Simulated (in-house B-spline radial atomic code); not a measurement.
Ionising Cm⁵⁵⁺ with different functionals

Computed with a radial B-spline atomic code at the basis-set limit: scalar-relativistic (spin-free X2C) Hamiltonian, Fermi nucleus of rms radius 5.81532 fm, spin-polarised at highest spin, spherical fractional occupations for the functionals. The ionisation energy is the difference of two self-consistent energies, [Kr] 4d5 → [Kr] 4d4, without Breit or QED terms; ε is the level of the shell that loses the electron (its least bound occupied spin orbital). There is no spin-orbit coupling in this Hamiltonian.

Hybrids are left out here: with spherical fractional occupations of an open shell their exact exchange keeps a self-interaction that integer-occupation calculations don't have.

| method | rung | ΔSCF (eV) | -ε(4d) (eV) |
| --- | --- | --- | --- |
| LDA exchange-only | LDA | 3400.4 | 3361.3 |
| OLYP | GGA | 3408.6 | 3369.6 |
| PBE | GGA | 3403.9 | 3364.9 |
| RPBE | GGA | 3404.0 | 3365.0 |
| revTPSS | meta-GGA | 3404.0 | 3365.0 |
| r2SCAN | meta-GGA | 3406.9 | 3368.4 |

(1) How do they compare with the NIST value?

Results:

(1) NIST lists 3360 eV ± 5 (tabulated theory, ground level to ground level). Errors run from +40.4 to +48.6 eV. The correlated functionals all miss on the same side by more than they spread, so the cause is common to them (spin-orbit coupling, Breit-QED terms, multiplet and fine-structure energies, or a listed next ion that isn't the cheapest removal here) and closeness doesn't rank the functionals.

Cost: 6 timed runs behind this took 0.25 to 0.48 s of wall time each (median 0.35 s), on one thread (processor not recorded).
